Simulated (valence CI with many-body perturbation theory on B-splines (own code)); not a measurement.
## E1 line list for Cf93+

Method: configuration interaction combined with many-body perturbation theory (CI+MBPT): three valence electrons over a frozen Dirac-Fock core [He], radial functions for each j: 11 s, 11 p, 10 d, 8 f, 5 g, 2 h, with the one-electron correlation potential Σ1, the two-electron term Σ2, the three-electron term Σ3, Breit, model QED; selected CI, second order for the rest, scaled by the run's own slope (own B-spline code, finite nucleus).

No measured spectrum was set against this ion. As an estimate, large intervals hold to a few tenths of a per cent, small ones and those within an open d or f shell to about a per cent.

Lines 51 to 100 of 550 in falling wavelength, among levels below 33379 eV, chosen from the strongest by gf and those to the six lowest levels. Wavelengths and rates use the calculated energies. Electric multipoles are in the length gauge with retardation, E1 and E2 with the static RPA response of the core. Weak lines are less certain than strong ones. Lines between different terms over intervals too small for the method are left out, as are lines whose strength nearly cancels.

Levels are named by their leading jj configuration (3d3/2^4 stands for four electrons in 3d with j = 3/2), which in mixed levels can hold well under half, so a name can repeat and another be missing. Letters in brackets count levels of one name in rising energy.

```csv
λ vac (Å),Upper,Lower,A (s⁻¹),S (a.u.)
27.43,(2p1/2 2p3/2 3d5/2) J=7/2 [b],(2p1/2 2p3/2 3p3/2) J=5/2 [b],2.51e+11,2.05e-02
26.92,(2p1/2 2p3/2 3d5/2) J=5/2 [b],(2p1/2 2p3/2 3p3/2) J=3/2 [b],2.87e+11,1.66e-02
26.89,(2s 2p3/2 3d5/2) J=7/2 [a],(2s 2p3/2 3p3/2) J=5/2 [a],3.55e+11,2.73e-02
26.87,(2s 2p1/2 3d5/2) J=7/2,(2s 2p1/2 3p3/2) J=5/2,4.20e+11,3.22e-02
26.85,(2s 2p1/2 3d5/2) J=5/2 [a],(2s 2p1/2 3p3/2) J=3/2 [a],4.40e+11,2.52e-02
26.79,(2s 2p3/2 3d5/2) J=9/2,(2s 2p3/2 3p3/2) J=7/2,4.49e+11,4.26e-02
26.73,(2s 2p3/2 3d5/2) J=5/2 [b],(2s 2p3/2 3p3/2) J=3/2 [b],3.92e+11,2.22e-02
26.56,(2s 2p1/2 3d5/2) J=5/2 [b],(2s 2p1/2 3p3/2) J=3/2 [b],3.90e+11,2.16e-02
26.41,(2s^2 3d5/2) J=5/2,(2s^2 3p3/2) J=3/2,4.89e+11,2.67e-02
26.33,(2p1/2 2p3/2 3d5/2) J=7/2 [a],(2p1/2 2p3/2 3p3/2) J=5/2 [a],3.90e+11,2.82e-02
26.05,(2p1/2 2p3/2 3d5/2) J=9/2,(2p1/2 2p3/2 3p3/2) J=7/2,3.64e+11,3.17e-02
25.88,(2s 2p3/2 3d5/2) J=7/2 [b],(2s 2p3/2 3p3/2) J=5/2 [b],4.52e+11,3.09e-02
21.38,(2p1/2^2 2p3/2) J=3/2,(2s 2p1/2 2p3/2) J=5/2,1.44e+11,2.77e-03
17.64,(2s 2p1/2 4d3/2) J=3/2 [b],(2s 2p1/2 4p1/2) J=1/2 [b],2.08e+12,2.25e-02
17.43,(2s 2p1/2 4d3/2) J=1/2,(2s 2p1/2 4p1/2) J=1/2 [b],4.75e+12,2.48e-02
17.27,(2s^2 4d3/2) J=3/2,(2s^2 4p1/2) J=1/2,5.72e+12,5.81e-02
17.23,(2p1/2^2 4d3/2) J=3/2,(2p1/2^2 4p1/2) J=1/2,5.66e+12,5.72e-02
17.23,(2s 2p1/2 4d3/2) J=3/2 [a],(2s 2p1/2 4p1/2) J=1/2 [a],5.62e+12,5.67e-02
17.21,(2s 2p1/2 4d3/2) J=5/2,(2s 2p1/2 4p1/2) J=3/2,5.69e+12,8.59e-02
17.15,(2s 2p1/2 4d3/2) J=3/2 [b],(2s 2p1/2 4p1/2) J=3/2,1.82e+12,1.81e-02
16.94,(2s 2p1/2 4p3/2) J=3/2 [b],(2s 2p1/2 4s) J=1/2 [b],3.85e+12,3.70e-02
16.90,(2s 2p1/2 4p3/2) J=1/2,(2s 2p1/2 4s) J=1/2 [b],6.13e+12,2.92e-02
16.76,(2p1/2^2 4p3/2) J=3/2,(2p1/2^2 4s) J=1/2,7.07e+12,6.57e-02
16.73,(2s 2p1/2 4p3/2) J=3/2 [a],(2s 2p1/2 4s) J=1/2 [a],7.05e+12,6.52e-02
16.70,(2s^2 4p3/2) J=3/2,(2s^2 4s) J=1/2,7.21e+12,6.63e-02
16.67,(2s 2p1/2 4p3/2) J=5/2,(2s 2p1/2 4s) J=3/2,7.22e+12,9.91e-02
16.65,(2s 2p1/2 4p3/2) J=3/2 [b],(2s 2p1/2 4s) J=3/2,3.27e+12,2.98e-02
7.384,(2p1/2 2p3/2 3d3/2) J=5/2 [b],(2p1/2 2p3/2 3p1/2) J=3/2 [b],1.06e+13,1.26e-02
7.364,(2s 2p1/2 3d3/2) J=3/2 [b],(2s 2p1/2 3p1/2) J=1/2 [b],9.95e+12,7.84e-03
7.349,(2p1/2 2p3/2 3d3/2) J=3/2 [b],(2p1/2 2p3/2 3p1/2) J=3/2 [b],1.06e+13,8.27e-03
7.341,(2s 2p1/2 3d3/2) J=1/2,(2s 2p1/2 3p1/2) J=1/2 [b],1.39e+13,5.43e-03
7.277,(2p1/2 2p3/2 3d3/2) J=1/2 [b],(2p1/2 2p3/2 3p1/2) J=3/2 [b],1.26e+13,4.80e-03
7.194,(2s 2p3/2 3d3/2) J=5/2 [a],(2s 2p3/2 3p1/2) J=3/2 [a],8.56e+12,9.43e-03
7.181,(2s 2p3/2 3d3/2) J=5/2 [a],(2s 2p3/2 3p1/2) J=5/2,9.83e+12,1.08e-02
7.172,(2s 2p3/2 3d3/2) J=3/2 [b],(2s 2p3/2 3p1/2) J=3/2 [b],7.77e+12,5.66e-03
7.168,(2s 2p3/2 3d3/2) J=5/2 [b],(2s 2p3/2 3p1/2) J=3/2 [b],1.83e+13,1.99e-02
7.168,(2s 2p3/2 3d3/2) J=3/2 [b],(2s 2p3/2 3p1/2) J=1/2,9.99e+12,7.26e-03
7.158,(2p1/2 2p3/2 3d3/2) J=5/2 [a],(2p1/2 2p3/2 3p1/2) J=5/2,4.14e+12,4.50e-03
7.151,(2s 2p3/2 3d3/2) J=3/2 [a],(2s 2p3/2 3p1/2) J=3/2 [a],1.49e+13,1.07e-02
7.151,(2s^2 3d3/2) J=3/2,(2s^2 3p1/2) J=1/2,1.81e+13,1.30e-02
7.142,(2p1/2^2 3d3/2) J=3/2,(2p1/2^2 3p1/2) J=1/2,1.87e+13,1.35e-02
7.140,(2s 2p3/2 3d3/2) J=7/2,(2s 2p3/2 3p1/2) J=5/2,1.85e+13,2.65e-02
7.121,(2p1/2 2p3/2 3d3/2) J=5/2 [a],(2p1/2 2p3/2 3p1/2) J=3/2 [a],1.45e+13,1.55e-02
7.116,(2p1/2 2p3/2 3p3/2) J=3/2 [a],(2p1/2 2p3/2 3s) J=3/2 [b],1.38e+13,9.83e-03
7.115,(2s 2p1/2 3d3/2) J=3/2 [a],(2s 2p1/2 3p1/2) J=1/2 [a],1.79e+13,1.28e-02
7.109,(2p1/2 2p3/2 3d3/2) J=3/2 [a],(2p1/2 2p3/2 3p1/2) J=3/2 [a],6.98e+12,4.95e-03
7.105,(2s 2p3/2 3d3/2) J=1/2 [a],(2s 2p3/2 3p1/2) J=3/2 [a],1.93e+13,6.85e-03
7.100,(2p1/2 2p3/2 3d3/2) J=7/2,(2p1/2 2p3/2 3p1/2) J=5/2,1.88e+13,2.66e-02
7.097,(2s 2p1/2 3d3/2) J=5/2,(2s 2p1/2 3p1/2) J=3/2,1.88e+13,1.99e-02
7.091,(2p1/2 2p3/2 3d3/2) J=3/2 [a],(2p1/2 2p3/2 3p1/2) J=1/2,1.05e+13,7.41e-03
```

Timing: the calculation behind this took 52 s on one thread of Intel Xeon 6975P-C (Granite Rapids). The host was shared with other jobs, which can slow a run.
